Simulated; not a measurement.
Task: The neptunium ion Np47+, 46 electrons, occupied as [Kr] 4d10 (the NIST ground configuration). Calculated with a radial shooting solver on a logarithmic mesh with Libxc functionals: non-relativistic Kohn-Sham, LDA (Slater exchange, Perdew-Wang correlation), spin-unpolarised, spherical densities, point nucleus; relativity is left out, which matters for an element this heavy. Some entries of the table are withheld. Estimate them.

orbital  occ.  eigenvalue (eV)  <r> (bohr)
1s          2        -104841.7         (1)
2s          2              (2)     0.06805
2p          6              (3)     0.05737
3s          2              (4)         (5)
3p          6        -6363.660      0.1588
3d         10        -5855.537      0.1375
4s          2        -3006.922      0.3335
4p          6        -2880.932      0.3293
4d         10              (6)      0.3170

Result: 
(1) 1s <r> (bohr): 0.01627
(2) 2s eigenvalue (eV): -20018.19
(3) 2p eigenvalue (eV): -19446.98
(4) 3s eigenvalue (eV): -6636.708
(5) 3s <r> (bohr): 0.1676
(6) 4d eigenvalue (eV): -2652.714

The calculation behind this took 0.06 s of wall time on one thread (processor not recorded).
